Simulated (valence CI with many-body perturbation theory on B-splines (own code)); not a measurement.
## Forbidden lines of Fr4+

Computed by relativistic CI+MBPT: five valence electrons over a frozen Dirac-Fock core [Xe] 4f14 5d10, a basis of 9 s, 9 p, 8 d, 6 f, 3 g, 1 h functions for each j, with the one-electron correlation potential Σ1 (screened to all orders), the two-electron term Σ2, the three-electron term Σ3, Breit, model QED; selected single and double excitations, second order for the rest, scaled by the run's own slope (own B-spline code, finite nucleus).

No measured levels were compared; by estimate levels hold to about 250 cm⁻¹ or 0.2 % of their energy and the worst to 1 %, as in measured heavy ions of charge 2 to 7; those with d or f electrons hold less well. Core correlation moves these levels by up to 11000 cm⁻¹, and in measured spectra 5 to 20 % of such shifts remained as error; rates that hang on mixing are uncertain with them. Among the levels kept, up to 590 cm⁻¹ of a level comes from second order outside the variational space, and about a tenth of that is noise between levels of different J, which matters for small intervals.

Lines 1 to 19 of 19 in falling wavelength, among levels below 220230 cm⁻¹, chosen from the decays that carry over 1 % of a level's rate. Wavelengths and rates use the calculated energies, so an error of 300 cm⁻¹ moves a line at 14610 Å by 4.4 % and its rate by three times that or more. Electric multipoles are in the length gauge, E1 and E2 with the static RPA response of the core. S is in atomic units (e²a₀⁴ for E2 and M2, e²a₀⁶ for E3), for M1 in squared Bohr magnetons. Weak lines are less certain than strong ones. Lines between different terms over intervals too small for the method are left out, as are lines whose strength nearly cancels. The highest levels of a list are the least certain.

Levels are named by their leading jj configuration (3d3/2^4 stands for four electrons in 3d with j = 3/2), which in mixed levels can hold well under half, so a name can repeat and another be missing. Letters in brackets count levels of one name in rising energy.

```tsv
λ vac (Å)	Upper	Lower	Type	A (s⁻¹)	S (a.u.)
14610	(6s^2 6p1/2 6p3/2 6d5/2) J=9/2	(6s^2 6p1/2 6p3/2 6d5/2) J=7/2 [a]	M1	5.05e+00	5.84e+00
2795	(6s^2 6p1/2 6p3/2 6d5/2) J=9/2	(6s^2 6p1/2^2 6d5/2) J=5/2	E2	7.27e+00	1.11e+01
2607	(6s^2 6p1/2 6p3/2^2) J=3/2	(6s^2 6p1/2^2 6p3/2) J=3/2	M1	1.20e+03	3.16e+00
2607	(6s^2 6p1/2 6p3/2^2) J=3/2	(6s^2 6p1/2^2 6p3/2) J=3/2	E2	1.37e+01	5.91e+00
2528	(6s^2 6p3/2^3) J=3/2	(6s^2 6p1/2 6p3/2^2) J=1/2	M1	3.17e+02	7.59e-01
2187	(6s^2 6p1/2 6p3/2^2) J=5/2	(6s^2 6p1/2^2 6p3/2) J=3/2	M1	2.28e+02	5.30e-01
2187	(6s^2 6p1/2 6p3/2^2) J=5/2	(6s^2 6p1/2^2 6p3/2) J=3/2	E2	7.25e+01	1.94e+01
2042	(6s^2 6p1/2 6p3/2 6d5/2) J=9/2	(6s 6p1/2^2 6p3/2^2) J=5/2	E2	1.43e+01	4.54e+00
1984	(6s^2 6p3/2^3) J=3/2	(6s^2 6p1/2 6p3/2^2) J=5/2	M1	5.64e+02	6.53e-01
1984	(6s^2 6p3/2^3) J=3/2	(6s^2 6p1/2 6p3/2^2) J=5/2	E2	2.54e+02	2.79e+01
1768	(6s^2 6p1/2 6p3/2^2) J=1/2	(6s^2 6p1/2^2 6p3/2) J=3/2	M1	1.25e+03	5.14e-01
1768	(6s^2 6p1/2 6p3/2^2) J=1/2	(6s^2 6p1/2^2 6p3/2) J=3/2	E2	1.33e+02	4.11e+00
1731	(6s^2 6p3/2^3) J=3/2	(6s^2 6p1/2 6p3/2^2) J=3/2	M1	2.60e+03	2.00e+00
1731	(6s^2 6p3/2^3) J=3/2	(6s^2 6p1/2 6p3/2^2) J=3/2	E2	8.02e+01	4.45e+00
1040	(6s^2 6p3/2^3) J=3/2	(6s^2 6p1/2^2 6p3/2) J=3/2	E2	3.91e+01	1.70e-01
684.2	(6s^2 6p1/2 6p3/2 6d5/2) J=9/2	(6s^2 6p1/2 6p3/2^2) J=5/2	M2	2.32e+00	3.11e-03
596.6	(5f7/2 6s^2 6p1/2 6p3/2) J=9/2 [b]	(6s^2 6p1/2 6p3/2^2) J=5/2	E2	7.09e+04	4.79e+01
568.2	(5f5/2 6s^2 6p1/2 6p3/2) J=7/2 [b]	(6s^2 6p1/2 6p3/2^2) J=3/2	E2	7.50e+04	3.17e+01
466.5	(5f5/2 6s^2 6p1/2 6p3/2) J=7/2 [b]	(6s^2 6p1/2^2 6p3/2) J=3/2	E2	1.26e+05	2.00e+01
```

Timing: the run behind this needed 14 min of wall time on one thread of Intel Xeon at 2.3 GHz. The host was shared with other jobs.
